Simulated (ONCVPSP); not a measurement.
**PBE ONCV dataset for Bi, scalar-relativistic all-electron reference.**

The input file (ONCVPSP 4.0.1):

```
# ATOM AND REFERENCE CONFIGURATION
# atsym  z   nc   nv     iexc    psfile
  Bi 83.00   11    4        4      upf
#
#   n    l    f
    1    0    2.00
    2    0    2.00
    2    1    6.00
    3    0    2.00
    3    1    6.00
    3    2   10.00
    4    0    2.00
    4    1    6.00
    4    2   10.00
    5    0    2.00
    5    1    6.00
    4    3   14.00
    5    2   10.00
    6    0    2.00
    6    1    3.00
#
# PSEUDOPOTENTIAL AND OPTIMIZATION
# lmax
    3
#
#   l,   rc,      ep,       ncon, nbas, qcut
    0    1.90    0.00    3    7    3.00
    1    1.90    0.00    5    8    4.10
    2    1.45    0.00    4    9   11.30
    3    0.55    0.00    5    9   28.90
#
# LOCAL POTENTIAL
# lloc, lpopt,  rc(5),   dvloc0
    4    3    0.50    0.00
#
# VANDERBILT-KLEINMAN-BYLANDER PROJECTORs
# l, nproj, debl
    0    2    2.80
    1    2    0.90
    2    2    2.50
    3    2    3.90
#
# MODEL CORE CHARGE
# icmod, fcfact, rcfact
    3    4.25    1.20
#
# LOG DERIVATIVE ANALYSIS
# epsh1, epsh2, depsh
   -7.00    5.00    0.04
#
# OUTPUT GRID
# rlmax, drl
    6.00    0.01
#
# TEST CONFIGURATIONS
# ncnf
    4
# nvcnf
#   n    l    f
    4
    4    3   14.00
    5    2   10.00
    6    0    2.00
    6    1    2.00
#
    4
    4    3   14.00
    5    2   10.00
    6    0    2.00
    6    1    1.00
#
    4
    4    3   14.00
    5    2   10.00
    6    0    2.00
    6    1    0.00
#
    4
    4    3   14.00
    5    2   10.00
    6    0    0.00
    6    1    5.00
#
```

Command:

```bash
oncvpsp.x < Bi.dat > Bi.out
```

Resulting log (shortened: citation, most of the input echo, consistency checks and plot data are left out):

```
ONCVPSP  (Optimized Norm-Conservinng Vanderbilt PSeudopotential)
scalar-relativistic version 4.0.1

#   n    l    f        energy (Ha)
    1    0    2.00    -3.3327542E+03
    2    0    2.00    -5.9879428E+02
    2    1    6.00    -5.1208138E+02
    3    0    2.00    -1.4454215E+02
    3    1    6.00    -1.1977608E+02
    3    2   10.00    -9.4941820E+01
    4    0    2.00    -3.3177485E+01
    4    1    6.00    -2.5065335E+01
    4    2   10.00    -1.5804416E+01
    5    0    2.00    -5.7986858E+00
    5    1    6.00    -3.5227282E+00
    4    3   14.00    -5.6076719E+00
    5    2   10.00    -9.9525491E-01
    6    0    2.00    -5.3201880E-01
    6    1    3.00    -1.6798113E-01

Reference configufation results
  iterations    22
  all-electron total energy (Ha)   -2.15307709D+04

Begin loop to  construct optimized pseudo wave functions
and semi-local pseudopoentials for all angular momenta

   Wellstate for l =  0  n =  8
     eigenvalue =   2.2680
     asymptotic potential =   2.7680
     half-point radius =  3.7627

Calculating optimized projector #   1

 for l=   0

    Fraction of norm inside rc  0.390445
    Optimizing pswf for qcut=   2.99 a_B^-1,  ecut=   4.47 Ha
    Residual kinetic energy error=  1.00D-02 Ha

    Energy error per electron        Cutoff
         Ha          eV             Ha
         0.01000     0.27211        4.49
         0.00100     0.02721       28.61
         0.00010     0.00272       47.44
         0.00001     0.00027       92.61

Calculating optimized projector #   2

 for l=   0

    Fraction of norm inside rc  0.101831
    Optimizing pswf for qcut=   2.99 a_B^-1,  ecut=   4.47 Ha
    Residual kinetic energy error=  1.21D-01 Ha

    Energy error per electron        Cutoff
         Ha          eV             Ha
         0.01000     0.27211       10.20
         0.00100     0.02721       25.16
         0.00010     0.00272       43.36
         0.00001     0.00027       57.25

   Wellstate for l =  1  n =  7
     eigenvalue =   0.7320
     asymptotic potential =   1.2320
     half-point radius =  4.5434

Calculating optimized projector #   1

 for l=   1

    Fraction of norm inside rc  0.133986
    Optimizing pswf for qcut=   4.09 a_B^-1,  ecut=   8.37 Ha
    Residual kinetic energy error=  1.76D-02 Ha

    Energy error per electron        Cutoff
         Ha          eV             Ha
         0.01000     0.27211       18.28
         0.00100     0.02721       48.04
         0.00010     0.00272       56.01
         0.00001     0.00027       63.83

Calculating optimized projector #   2

 for l=   1

    Fraction of norm inside rc  0.137857
    Optimizing pswf for qcut=   4.09 a_B^-1,  ecut=   8.37 Ha
    Residual kinetic energy error=  2.62D-03 Ha

    Energy error per electron        Cutoff
         Ha          eV             Ha
         0.01000     0.27211        4.91
         0.00100     0.02721       42.81
         0.00010     0.00272       69.92
         0.00001     0.00027       78.15

   Wellstate for l =  2  n =  7
     eigenvalue =   1.5047
     asymptotic potential =   2.0047
     half-point radius =  4.1941

Calculating optimized projector #   1

 for l=   2

    Fraction of norm inside rc  0.728340
    Optimizing pswf for qcut=  11.31 a_B^-1,  ecut=  63.99 Ha
    Residual kinetic energy error=  1.57D-08 Ha

    Energy error per electron        Cutoff
         Ha          eV             Ha
         0.01000     0.27211       21.36
         0.00100     0.02721       26.50
         0.00010     0.00272       30.86
         0.00001     0.00027       46.04

Calculating optimized projector #   2

 for l=   2

    Fraction of norm inside rc  0.054533
    Optimizing pswf for qcut=  11.31 a_B^-1,  ecut=  63.99 Ha
    Residual kinetic energy error=  2.19D-08 Ha

    Energy error per electron        Cutoff
         Ha          eV             Ha
         0.01000     0.27211       18.55
         0.00100     0.02721       24.24
         0.00010     0.00272       29.04
         0.00001     0.00027       44.94

WARNING wellstate: negative energy specified for n= 5 l=  3
WARNING scattering state with energy  0.25000000
WARNING will be used for the first projector

   Wellstate for l =  3  n =  5
     eigenvalue =   0.2500
     asymptotic potential =   0.7500
     half-point radius = 11.4244

Calculating optimized projector #   1

 for l=   3

    Fraction of norm inside rc  0.762383
    Optimizing pswf for qcut=  28.91 a_B^-1,  ecut= 417.76 Ha
    Residual kinetic energy error=  1.27D-03 Ha

    Energy error per electron        Cutoff
         Ha          eV             Ha
         0.01000     0.27211      372.75
         0.00100     0.02721      430.91
         0.00010     0.00272     1041.91
         0.00001     0.00027     1170.17

Calculating optimized projector #   2

 for l=   3

    Fraction of norm inside rc  0.000154
    Optimizing pswf for qcut=  28.91 a_B^-1,  ecut= 417.76 Ha
    Residual kinetic energy error=  7.78D-07 Ha

    Energy error per electron        Cutoff
         Ha          eV             Ha
         0.01000     0.27211       72.72
         0.00100     0.02721      208.52
         0.00010     0.00272      298.82
         0.00001     0.00027      363.33

Construct Vanderbilt / Kleinmman-Bylander projectors

B matrix Hermiticity error, ll=   0
   1   2   -2.6781E-04

  Orthonormal projector coefficients  2.9790E+01  2.4736E+00

B matrix Hermiticity error, ll=   1
   1   2    5.0683E-05

  Orthonormal projector coefficients  7.4245E+02  6.6005E+00

B matrix Hermiticity error, ll=   2
   1   2   -3.6167E-04

  Orthonormal projector coefficients  2.2853E+01  1.5623E+00

B matrix Hermiticity error, ll=   3
   1   2    1.8951E-04

  Orthonormal projector coefficients -8.0717E+01 -2.2649E+01

Model core correction analysis
  based on d2Exc/dn_idn_j

d2excae - all-electron derivatives

   -3.444280D-02   -3.948837D-03   -1.257784D-03   -5.394790D-04
   -3.948832D-03   -2.035806D-02   -8.588053D-03   -3.337406D-03
   -1.257785D-03   -8.587696D-03   -2.269409D-02   -1.676954D-02
   -5.394799D-04   -3.337162D-03   -1.676871D-02   -2.103657D-02

d2excps - pseudofunction derivatives with no core correction

   -6.976805D-02   -5.633420D-03   -4.433699D-04   -1.725004D-04
   -5.633398D-03   -2.832591D-02   -1.065681D-02   -4.040667D-03
   -4.433720D-04   -1.065642D-02   -2.320886D-02   -1.704437D-02
   -1.725016D-04   -4.040435D-03   -1.704366D-02   -2.112885D-02

rms 2nd derivative error    9.112507E-03

rmatch, rhocmatch    0.9291   14.0013

Teter function model core charge with specified parameters

d2excps - pseudofunction derivatives with core correction

   -6.207695D-02   -4.409503D-03   -3.706750D-04   -1.430897D-04
   -4.409487D-03   -2.511230D-02   -1.046378D-02   -3.944480D-03
   -3.706744D-04   -1.046338D-02   -2.319490D-02   -1.703755D-02
   -1.430901D-04   -3.944239D-03   -1.703683D-02   -2.112467D-02

rms 2nd derivative error    7.056637E-03

Pseudoatom total energy -500.051439

Diagnostic tests using Vanderbilt-Kleinman-Bylander pseudopotentials
  1 or more projectors used as specified by nproj input data

   l    rcore       rmatch      e in        delta e   norm test  slope test

   0   1.9046584   1.9624880  -0.5320188   0.0000862   1.0001010   1.0014299
   0   1.9046584   1.9624880   2.2679812  -0.0000243   1.0004545   1.0004545

   1   1.9046584   1.9624880  -0.1679811   0.0000028   1.0000406   1.0000311
   1   1.9046584   1.9624880   0.7320189   0.0000141   1.0001782   1.0001782

   2   1.4551507   1.4993322  -0.9952549  -0.0000104   1.0001630   1.0001853
   2   1.4551507   1.4993322   1.5047451   0.0000183   1.0005562   1.0005562

   3   0.5521220   0.5688857  -5.6076719  -0.0001217   1.0009891   1.0009202
   3   0.5521220   0.5688857   0.2500000  -0.0008394   1.0018011   1.0018011

 Testing for bound ghosts
   n   l    E NL Schr. Eq   E Basis Diag.   E Cutoff

       0                      -43.790880     51.47  WARNING - GHOST(-)
       0                       -7.942316     51.47  WARNING - GHOST(-)
   1   0       -0.531933       -0.530157     51.47

       1                       -3.197888     82.56  WARNING - GHOST(-)
       1                       -3.138057     82.56  WARNING - GHOST(-)
   2   1       -0.167978       -0.146561     82.56

   3   2       -0.995265       -0.994859    209.52

   4   3       -5.607794       -5.603974   1619.64

 Testing for highly-localized positive-energy ghosts
       l    <radius>/rc     E Basis Diag.   E Cutoff

       1        0.305767      728.180278     82.56  WARNING - GHOST(+)

       2        0.461635        8.176722    209.52  WARNING - GHOST(+)

Test configuration 0

   n   l     f        eae           eps        diff
   1   0  2.0000-3332.75421798
   2   0  2.0000 -598.79428078
   2   1  6.0000 -512.08138403
   3   0  2.0000 -144.54214705
   3   1  6.0000 -119.77607724
   3   2 10.0000  -94.94182022
   4   0  2.0000  -33.17748489
   4   1  6.0000  -25.06533529
   4   2 10.0000  -15.80441584
   5   0  2.0000   -5.79868576
   5   1  6.0000   -3.52272823
   4   3 14.0000   -5.60767186   -5.60779360   -1.22D-04
   5   2 10.0000   -0.99525491   -0.99526530   -1.04D-05
   6   0  2.0000   -0.53201880   -0.53193262    8.62D-05
   6   1  3.0000   -0.16798113   -0.16797836    2.77D-06

    Total energies and differences
      AE_ref= -2.15307709D+04  AE_tst= -2.15307709D+04  dif=  0.00D+00
      PS_ref= -5.00051439D+02  PS_tst= -5.00051439D+02  dif= -6.82D-13
      PSP excitation error=  6.82D-13

Test configuration 1

   n   l     f        eae           eps        diff
   1   0  2.0000-3333.05543613
   2   0  2.0000 -599.09456519
   2   1  6.0000 -512.38174460
   3   0  2.0000 -144.84215052
   3   1  6.0000 -120.07608831
   3   2 10.0000  -95.24180094
   4   0  2.0000  -33.47732570
   4   1  6.0000  -25.36515734
   4   2 10.0000  -16.10420016
   5   0  2.0000   -6.09791913
   5   1  6.0000   -3.82194559
   4   3 14.0000   -5.90741012   -5.90462847    2.78D-03
   5   2 10.0000   -1.29325378   -1.29264094    6.13D-04
   6   0  2.0000   -0.81253368   -0.81241181    1.22D-04
   6   1  2.0000   -0.42038539   -0.42036854    1.69D-05

    Total energies and differences
      AE_ref= -2.15307709D+04  AE_tst= -2.15304800D+04  dif=  2.91D-01
      PS_ref= -5.00051439D+02  PS_tst= -4.99760509D+02  dif=  2.91D-01
      PSP excitation error= -1.28D-04

Test configuration 2

   n   l     f        eae           eps        diff
   1   0  2.0000-3333.40610918
   2   0  2.0000 -599.44336830
   2   1  6.0000 -512.73069052
   3   0  2.0000 -145.19035973
   3   1  6.0000 -120.42431021
   3   2 10.0000  -95.58997175
   4   0  2.0000  -33.82515042
   4   1  6.0000  -25.71293290
   4   2 10.0000  -16.45189017
   5   0  2.0000   -6.44427639
   5   1  6.0000   -4.16807317
   4   3 14.0000   -6.25499593   -6.24631917    8.68D-03
   5   2 10.0000   -1.63658387   -1.63474208    1.84D-03
   6   0  2.0000   -1.12842244   -1.12813937    2.83D-04
   6   1  1.0000   -0.70538934   -0.70523575    1.54D-04

    Total energies and differences
      AE_ref= -2.15307709D+04  AE_tst= -2.15299197D+04  dif=  8.51D-01
      PS_ref= -5.00051439D+02  PS_tst= -4.99199975D+02  dif=  8.51D-01
      PSP excitation error= -3.32D-04

Test configuration 3

   n   l     f        eae           eps        diff
   1   0  2.0000-3333.79630808
   2   0  2.0000 -599.83066026
   2   1  6.0000 -513.11819751
   3   0  2.0000 -145.57669255
   3   1  6.0000 -120.81066066
   3   2 10.0000  -95.97625210
   4   0  2.0000  -34.21082918
   4   1  6.0000  -26.09852509
   4   2 10.0000  -16.83734096
   5   0  2.0000   -6.82744064
   5   1  6.0000   -4.55066436
   4   3 14.0000   -6.64027407   -6.62210568    1.82D-02
   5   2 10.0000   -2.01443891   -2.01051145    3.93D-03
   6   0  2.0000   -1.46991859   -1.46906203    8.57D-04

    Total energies and differences
      AE_ref= -2.15307709D+04  AE_tst= -2.15290619D+04  dif=  1.71D+00
      PS_ref= -5.00051439D+02  PS_tst= -4.98342093D+02  dif=  1.71D+00
      PSP excitation error= -3.76D-04

Test configuration 4

   n   l     f        eae           eps        diff
   1   0  2.0000-3332.88236631
   2   0  2.0000 -598.91998706
   2   1  6.0000 -512.20686585
   3   0  2.0000 -144.66893196
   3   1  6.0000 -119.90282938
   3   2 10.0000  -95.06838897
   4   0  2.0000  -33.30464828
   4   1  6.0000  -25.19237938
   4   2 10.0000  -15.93127691
   5   0  2.0000   -5.92474610
   5   1  6.0000   -3.64769921
   4   3 14.0000   -5.73448366   -5.73383587    6.48D-04
   5   2 10.0000   -1.11094528   -1.11310939   -2.16D-03
   6   1  5.0000   -0.21557519   -0.21556070    1.45D-05

    Total energies and differences
      AE_ref= -2.15307709D+04  AE_tst= -2.15300174D+04  dif=  7.53D-01
      PS_ref= -5.00051439D+02  PS_tst= -4.99297665D+02  dif=  7.54D-01
      PSP excitation error= -3.52D-04
```

Note: ghosts flagged at negative energy: s at -1191.6 eV, s at -216.1 eV, p at -87.0 eV, p at -85.4 eV; GHOST(+) flagged for d at 222.5 eV. A true bound ghost makes a file unfit for plane-wave use.

The run took about 7.6 s on one core of a shared server CPU.
